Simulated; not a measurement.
Cd3+, configuration [Ar] 3d10 4s1 4p6 4d10 (not the ground configuration). Method: scalar-relativistic Kohn-Sham, PBE, spin-polarised, spherical densities, finite nucleus; open shells are filled with parallel spins first (spin-orbit coupling, left out, can overturn this in heavy ions); Fermi nuclear charge, rms radius 4.6087 fm; computed with a radial shooting solver on a logarithmic mesh with Libxc functionals.

Local quantities along the radius. ELF = 1/(1 + alpha^2) is the electron localisation function; alpha = (tau - tau_W)/tau_unif compares the Pauli kinetic energy density with that of the uniform gas (summed over spins). tau is taken from the large components.

```
   r/bohr * ELF (the largest magnitude, 0.999, reaches the edge; | marks zero)
 0.001188 |                                                      *
 0.001547 |                                                      *
 0.002015 |                                                      *
 0.002624 |                                                      *
 0.003417 |                                                      *
 0.004413 |                                                      *
 0.005747 |                                                      *
 0.007483 |                                                      *
 0.009744 |                                                      *
  0.01269 |                                                      *
  0.01639 |                                                     *
  0.02134 |                                                  *
  0.02779 |                                       *
  0.03618 |                       *
  0.04712 |                *
  0.06086 |                        *
  0.07925 |                                     *
   0.1032 |                                        *
   0.1344 |                             *
   0.1736 |                *
    0.226 |                          *
   0.2943 |                                        *
   0.3832 |                                      *
    0.499 |               *
   0.6446 |             *
   0.8394 |                                     *
    1.093 |                                      *
    1.423 |                            *
    1.853 |            *
    2.394 |  *
    3.117 *
    4.059 *
```

On this mesh the ELF has minima near r = 0.047, 0.17, 0.57 bohr, which separate the shells, and maxima near 0.090 (0.75), 0.33 (0.77), 0.96 (0.74).

Self-consistent cycle (total energy in hartree, residual of the potential): 1: -5579.800780, 1e+01; 2: -5586.555621, 5e+00; 3: -5588.603112, 5e-01; 4: -5588.611049, 5e-01; 5: -5588.647674, 6e-02; 6: -5588.648634, 6e-03; 7: -5588.648634, 1e-03; 8: -5588.648632, 3e-04; 9: -5588.648632, 3e-05; 10: -5588.648632, 3e-06; 11: -5588.648632, 1e-05; 12: -5588.648632, 3e-07; 13: -5588.648632, 2e-08; 14: -5588.648632, 1e-08; 15: -5588.648632, 8e-09.

Run time: the run behind this took 0.26 s (wall time) on one thread (processor not recorded).
